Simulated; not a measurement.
Relaxation of [(Me)3Zr]2NH (C₆H₁₉NZr₂) (charge 0, singlet) with RKS PBE-D4/def2-SVP.

Positions (Å) and forces (eV/Å) at steps 13, 15, 16, 18, 19, 21, 22, 23 of 23:

```xyz
28
step=13 energy=-10568.5872 eV
Zr   -1.114    0.132   -1.436    0.004   -0.001    0.007
C    -2.215   -1.096    0.061   -0.004    0.003    0.002
C    -0.182   -1.237   -2.934   -0.001    0.003   -0.001
C    -2.467    1.537   -2.518   -0.026    0.023   -0.029
N     0.352    1.124   -0.416   -0.002    0.010   -0.006
Zr    1.247    0.362    1.256    0.001   -0.026    0.004
C     3.225    1.328    1.627    0.007    0.016    0.009
C     1.489   -1.830    0.944    0.005    0.002   -0.004
C    -0.049    0.695    3.042   -0.001    0.008    0.017
H    -2.135   -2.173   -0.212    0.002    0.001   -0.001
H    -1.858   -0.994    1.111    0.001    0.000   -0.002
H    -3.296   -0.825    0.055    0.001   -0.001    0.000
H    -0.803   -2.157   -3.040   -0.001    0.000    0.001
H    -0.160   -0.742   -3.933    0.002   -0.002   -0.001
H     0.855   -1.558   -2.700   -0.001    0.001    0.000
H    -3.360    1.801   -1.902    0.032   -0.011   -0.026
H    -1.975    2.490   -2.819   -0.024   -0.039    0.014
H    -2.838    1.049   -3.451    0.016    0.024    0.039
H     0.645    2.061   -0.747   -0.002   -0.007    0.001
H     3.572    1.085    2.659   -0.005    0.005   -0.014
H     4.005    0.965    0.920   -0.009    0.002    0.009
H     3.189    2.439    1.547    0.005   -0.017    0.000
H     1.008   -2.394    1.777   -0.001    0.004   -0.001
H     2.575   -2.083    0.951   -0.002    0.001   -0.001
H     1.066   -2.220   -0.008   -0.001    0.000   -0.001
H     0.521    1.299    3.788   -0.011   -0.009   -0.009
H    -1.009    1.220    2.850    0.012   -0.006    0.003
H    -0.290   -0.280    3.528    0.004    0.016   -0.011
28
step=15 energy=-10568.5882 eV
Zr   -1.117    0.140   -1.432   -0.007   -0.004   -0.009
C    -2.216   -1.087    0.068    0.006   -0.004    0.001
C    -0.184   -1.238   -2.922    0.003   -0.004   -0.001
C    -2.474    1.535   -2.522   -0.036    0.025   -0.012
N     0.351    1.129   -0.415    0.007    0.006    0.009
Zr    1.251    0.362    1.253    0.001    0.008   -0.002
C     3.229    1.328    1.625    0.027   -0.001   -0.001
C     1.491   -1.829    0.932   -0.005   -0.001    0.000
C    -0.044    0.692    3.040   -0.004   -0.008   -0.002
H    -2.129   -2.165   -0.204   -0.002    0.003    0.000
H    -1.855   -0.982    1.116   -0.002    0.001    0.002
H    -3.299   -0.824    0.066   -0.002    0.000    0.001
H    -0.816   -2.149   -3.036    0.001    0.004   -0.001
H    -0.137   -0.744   -3.921    0.000   -0.002    0.002
H     0.845   -1.573   -2.669   -0.004    0.000   -0.002
H    -3.410    1.721   -1.944    0.054   -0.008   -0.041
H    -2.017    2.526   -2.748   -0.030   -0.049    0.009
H    -2.767    1.076   -3.497    0.013    0.031    0.046
H     0.641    2.068   -0.742    0.000   -0.001    0.001
H     3.545    1.133    2.678   -0.007    0.009   -0.026
H     4.020    0.915    0.958   -0.024    0.015    0.023
H     3.214    2.434    1.486    0.002   -0.027    0.002
H     1.017   -2.392    1.768    0.003    0.001   -0.002
H     2.577   -2.086    0.925    0.000   -0.001   -0.001
H     1.055   -2.215   -0.016    0.001    0.000    0.001
H     0.529    1.271    3.803    0.001    0.001    0.001
H    -0.991    1.239    2.846    0.000    0.002    0.002
H    -0.311   -0.285    3.505    0.002    0.004   -0.001
28
step=16 energy=-10568.5885 eV
Zr   -1.118    0.141   -1.432   -0.009   -0.002    0.001
C    -2.214   -1.086    0.070    0.007   -0.003   -0.001
C    -0.184   -1.238   -2.920    0.005   -0.001   -0.003
C    -2.476    1.534   -2.522   -0.030    0.018   -0.011
N     0.350    1.132   -0.414    0.007   -0.005    0.006
Zr    1.252    0.363    1.252   -0.003    0.012   -0.005
C     3.230    1.327    1.625    0.025   -0.002    0.000
C     1.490   -1.828    0.928   -0.006   -0.001   -0.003
C    -0.043    0.693    3.040   -0.004   -0.005   -0.004
H    -2.123   -2.163   -0.203   -0.002   -0.001    0.000
H    -1.853   -0.980    1.118   -0.002    0.002    0.000
H    -3.298   -0.827    0.068   -0.001    0.001    0.000
H    -0.823   -2.144   -3.041    0.002    0.003   -0.001
H    -0.126   -0.742   -3.917   -0.001   -0.002    0.004
H     0.840   -1.583   -2.660   -0.006    0.000   -0.001
H    -3.425    1.696   -1.957    0.045   -0.006   -0.031
H    -2.031    2.535   -2.725   -0.022   -0.037    0.006
H    -2.747    1.087   -3.509    0.010    0.024    0.037
H     0.642    2.069   -0.743    0.001    0.007   -0.001
H     3.536    1.149    2.683   -0.006    0.009   -0.021
H     4.026    0.898    0.973   -0.019    0.013    0.017
H     3.223    2.429    1.466    0.001   -0.020    0.002
H     1.020   -2.389    1.768    0.002   -0.002    0.000
H     2.575   -2.087    0.915    0.000    0.000    0.000
H     1.047   -2.214   -0.016    0.002    0.000    0.003
H     0.530    1.268    3.805    0.002    0.001    0.002
H    -0.989    1.243    2.847    0.001    0.000    0.001
H    -0.312   -0.286    3.501    0.000    0.000    0.002
28
step=18 energy=-10568.5893 eV
Zr   -1.119    0.145   -1.428   -0.007   -0.003    0.013
C    -2.207   -1.088    0.075   -0.002    0.000   -0.002
C    -0.184   -1.236   -2.914    0.011   -0.016   -0.024
C    -2.482    1.530   -2.520   -0.031    0.033   -0.033
N     0.348    1.141   -0.412    0.006   -0.008   -0.007
Zr    1.253    0.367    1.250   -0.003    0.009    0.002
C     3.235    1.324    1.620    0.054    0.028    0.017
C     1.481   -1.824    0.919    0.003   -0.009   -0.005
C    -0.039    0.693    3.041    0.002    0.002    0.002
H    -2.106   -2.165   -0.195    0.000    0.001    0.000
H    -1.849   -0.976    1.123    0.001    0.000    0.000
H    -3.294   -0.840    0.071    0.001    0.000   -0.001
H    -0.855   -2.112   -3.079    0.021    0.027    0.003
H    -0.067   -0.722   -3.897   -0.001   -0.017    0.027
H     0.816   -1.630   -2.624   -0.029    0.010   -0.010
H    -3.466    1.618   -2.001    0.047   -0.004   -0.026
H    -2.076    2.560   -2.644   -0.023   -0.049    0.006
H    -2.679    1.128   -3.544    0.009    0.022    0.050
H     0.641    2.077   -0.743   -0.003   -0.001    0.003
H     3.497    1.232    2.702   -0.013    0.011   -0.072
H     4.046    0.828    1.036   -0.044    0.032    0.037
H     3.256    2.411    1.369    0.004   -0.070    0.015
H     1.035   -2.384    1.774    0.003    0.002   -0.004
H     2.564   -2.084    0.873   -0.008    0.002    0.001
H     1.009   -2.212   -0.012    0.004    0.003    0.009
H     0.538    1.259    3.809   -0.001   -0.002   -0.002
H    -0.982    1.249    2.853    0.002   -0.002   -0.002
H    -0.313   -0.288    3.495   -0.002   -0.001    0.001
28
step=19 energy=-10568.5897 eV
Zr   -1.121    0.143   -1.426    0.006    0.009   -0.006
C    -2.210   -1.088    0.076   -0.001   -0.002    0.000
C    -0.184   -1.234   -2.915    0.002   -0.008   -0.008
C    -2.481    1.530   -2.521   -0.022    0.019   -0.013
N     0.349    1.138   -0.413   -0.006    0.001    0.004
Zr    1.254    0.367    1.250    0.007   -0.008   -0.004
C     3.236    1.324    1.617    0.025    0.013    0.009
C     1.483   -1.825    0.922    0.001   -0.002   -0.001
C    -0.038    0.690    3.041    0.002    0.002    0.001
H    -2.110   -2.166   -0.194   -0.001    0.000    0.000
H    -1.853   -0.976    1.124    0.000    0.000    0.000
H    -3.297   -0.838    0.070    0.000   -0.001    0.000
H    -0.855   -2.109   -3.083    0.006    0.007    0.000
H    -0.065   -0.720   -3.897    0.000   -0.004    0.012
H     0.814   -1.629   -2.624   -0.010    0.003   -0.002
H    -3.467    1.614   -2.006    0.030   -0.002   -0.018
H    -2.077    2.562   -2.639   -0.013   -0.030    0.004
H    -2.672    1.131   -3.545    0.006    0.013    0.029
H     0.633    2.079   -0.737    0.000   -0.005   -0.001
H     3.496    1.243    2.699   -0.006    0.005   -0.030
H     4.048    0.823    1.041   -0.023    0.014    0.017
H     3.259    2.407    1.356    0.002   -0.030    0.005
H     1.037   -2.385    1.776    0.001    0.002   -0.001
H     2.567   -2.084    0.878   -0.003    0.001    0.000
H     1.013   -2.213   -0.009    0.001    0.001    0.002
H     0.537    1.258    3.810    0.000    0.000    0.002
H    -0.982    1.246    2.852   -0.002    0.001    0.000
H    -0.313   -0.290    3.496    0.000    0.000   -0.001
28
step=21 energy=-10568.5905 eV
Zr   -1.128    0.144   -1.422   -0.007   -0.007    0.000
C    -2.220   -1.094    0.072    0.001    0.005    0.000
C    -0.190   -1.230   -2.914    0.004   -0.003   -0.016
C    -2.483    1.535   -2.516   -0.005    0.005   -0.006
N     0.346    1.130   -0.408    0.006    0.012   -0.003
Zr    1.260    0.364    1.253   -0.002    0.007    0.000
C     3.239    1.331    1.608    0.041    0.033    0.013
C     1.492   -1.827    0.928    0.002    0.001    0.003
C    -0.033    0.686    3.043   -0.001   -0.004    0.000
H    -2.119   -2.171   -0.201    0.000   -0.002   -0.002
H    -1.864   -0.985    1.121    0.000    0.000   -0.001
H    -3.307   -0.845    0.066    0.000   -0.001    0.000
H    -0.884   -2.077   -3.130    0.011    0.014    0.003
H    -0.015   -0.695   -3.877   -0.001   -0.014    0.020
H     0.782   -1.666   -2.595   -0.014    0.003   -0.007
H    -3.488    1.574   -2.035    0.013    0.001   -0.008
H    -2.105    2.580   -2.582   -0.007   -0.012   -0.001
H    -2.626    1.169   -3.560    0.000    0.008    0.015
H     0.638    2.067   -0.740   -0.003   -0.009    0.005
H     3.466    1.341    2.702   -0.010    0.001   -0.063
H     4.059    0.771    1.100   -0.033    0.030    0.029
H     3.284    2.388    1.254    0.003   -0.065    0.021
H     1.055   -2.384    1.789   -0.001   -0.001    0.002
H     2.575   -2.086    0.875    0.002   -0.002   -0.001
H     1.014   -2.219    0.004   -0.002   -0.001   -0.003
H     0.540    1.249    3.818    0.000    0.000    0.000
H    -0.975    1.244    2.853    0.001    0.001    0.000
H    -0.311   -0.296    3.492    0.001    0.001    0.000
28
step=22 energy=-10568.5909 eV
Zr   -1.130    0.144   -1.422   -0.007   -0.007    0.004
C    -2.223   -1.096    0.071    0.001    0.004    0.000
C    -0.193   -1.229   -2.914    0.004    0.000   -0.013
C    -2.484    1.538   -2.514   -0.001    0.000   -0.002
N     0.345    1.128   -0.407    0.006    0.008   -0.004
Zr    1.262    0.364    1.253   -0.002    0.005    0.001
C     3.240    1.334    1.605    0.031    0.027    0.010
C     1.496   -1.828    0.932    0.001    0.002    0.001
C    -0.032    0.684    3.044   -0.001   -0.003    0.000
H    -2.123   -2.172   -0.205    0.001   -0.001   -0.002
H    -1.866   -0.990    1.119    0.001    0.000   -0.001
H    -3.310   -0.847    0.066    0.001   -0.001    0.000
H    -0.893   -2.067   -3.143    0.008    0.011    0.002
H    -0.002   -0.690   -3.871    0.000   -0.011    0.014
H     0.771   -1.678   -2.588   -0.011    0.002   -0.005
H    -3.492    1.569   -2.040    0.007    0.001   -0.005
H    -2.109    2.585   -2.570   -0.004   -0.006   -0.001
H    -2.618    1.178   -3.561   -0.001    0.005    0.007
H     0.639    2.063   -0.741   -0.003   -0.006    0.005
H     3.458    1.368    2.700   -0.007    0.000   -0.048
H     4.063    0.761    1.117   -0.026    0.023    0.022
H     3.291    2.382    1.228    0.002   -0.050    0.017
H     1.060   -2.384    1.793   -0.001   -0.001    0.001
H     2.579   -2.086    0.878    0.001   -0.001   -0.001
H     1.016   -2.220    0.008   -0.002   -0.002   -0.002
H     0.540    1.245    3.820    0.000    0.000    0.000
H    -0.973    1.243    2.853    0.001    0.001    0.000
H    -0.312   -0.299    3.490    0.001    0.001   -0.001
28
step=23 energy=-10568.5914 eV
Zr   -1.134    0.143   -1.421    0.002    0.001   -0.001
C    -2.228   -1.101    0.068   -0.002    0.000    0.001
C    -0.199   -1.229   -2.916    0.012   -0.015   -0.017
C    -2.483    1.541   -2.513    0.000   -0.003    0.000
N     0.344    1.123   -0.407    0.000    0.000   -0.001
Zr    1.266    0.364    1.253   -0.001    0.002    0.000
C     3.241    1.341    1.603    0.018    0.007    0.004
C     1.503   -1.828    0.937    0.001   -0.001   -0.002
C    -0.029    0.682    3.044   -0.002    0.001    0.000
H    -2.128   -2.175   -0.214    0.000    0.001    0.001
H    -1.866   -1.000    1.116    0.000   -0.001   -0.001
H    -3.314   -0.851    0.069    0.002   -0.001    0.000
H    -0.920   -2.041   -3.177    0.020    0.021    0.004
H     0.033   -0.681   -3.860   -0.004   -0.017    0.025
H     0.742   -1.712   -2.573   -0.029    0.010   -0.011
H    -3.496    1.561   -2.049   -0.001    0.001    0.000
H    -2.115    2.591   -2.553   -0.001    0.000    0.000
H    -2.605    1.193   -3.565    0.001    0.001    0.002
H     0.636    2.059   -0.739    0.001    0.003   -0.001
H     3.440    1.418    2.698   -0.004    0.000   -0.021
H     4.069    0.746    1.152   -0.014    0.012    0.011
H     3.305    2.372    1.185    0.000   -0.020    0.007
H     1.072   -2.382    1.803    0.001    0.000   -0.002
H     2.586   -2.087    0.877   -0.003    0.000   -0.001
H     1.017   -2.224    0.018    0.001    0.001    0.004
H     0.542    1.237    3.825    0.000   -0.002   -0.002
H    -0.968    1.243    2.853    0.001    0.000    0.000
H    -0.312   -0.303    3.484    0.000   -0.001    0.001
```

In the def2 sets Zr takes a core potential; there is no spin–orbit coupling. The relaxation made no stability test and no search for a lower SCF solution.

Run time: the PBE-D4/def2-SVP relaxation behind this (28 atoms in its input) took 1.7 min of wall time on 4 threads of Arm Neoverse V2. Launch command: `dft run in.yaml --threads 4 --pin off --events-out ev --progress --plain --max-ram 6963MiB`. The host was shared with other jobs. The program was a development build.
